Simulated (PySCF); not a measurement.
Values are calculated unless marked as measured or tabulated.
**CH3Cl2GeO**

The system: CH3Cl2GeO, a small molecule (built as: Ge site whose three back bonds go to OH, Cl, Cl; end group CH2); neutral, doublet. The structure, one conformer, was relaxed in the gas phase by PBE0-D3(BJ)/def2-SVP. No frequency run checks that it is a minimum.

SMILES: [CH2][Ge]([OH])([Cl])[Cl]

```xyz
8

Ge   -0.340    0.272    0.100
O    -1.360   -1.012   -0.528
Cl   -1.012    0.823    2.071
Cl   -0.583    2.043   -1.101
C     1.450   -0.345    0.100
H    -2.300   -0.797   -0.515
H     2.270    0.287    0.447
H     1.683   -1.352   -0.256
```
Atom numbers follow the order of the file, from 1.

EPR values by unrestricted B3LYP, IGLO-III on C Cl O, def2-TZVP-core on Ge, pcH-1 on H (-core: s and p functions uncontracted, three tight s functions added).

Question: Predict g and the largest hyperfine couplings. Where does the spin sit?

Answer: g = 1.9974, 2.0031, 2.0037. The spin sits on C5 (107 %, bonded to 1 Ge + 2 H) by Mulliken populations.
```tsv
atom	isotope	isotropic (MHz)	dipolar, principal values (MHz)
C5	13C	85.2	-77.9, -76.4, 154.3
H7	1H	-61.2	-37.2, -1.7, 38.9
H8	1H	-61.1	-37.2, -1.5, 38.7
Ge1	73Ge	28.9	-2.2, 0.2, 2.0
Cl4	35Cl	4.7	-4.6, -4.2, 8.8
Cl3	35Cl	4.7	-4.6, -4.2, 8.7
```

Question: How do the isotropic couplings move with BHandHLYP?

Answer: C5 85.2 to 108.5 MHz, H7 -61.2 to -70.7 MHz, H8 -61.1 to -71.0 MHz, Ge1 28.9 to 33.8 MHz.

Hyperfine couplings lack scalar relativity, which matters from Cu on.

The 2 runs behind this took 3.9 min in all, one thread each of Arm Neoverse V1 on a shared host, launched as `OMP_NUM_THREADS=1 python cluster_run.py task.json out`.
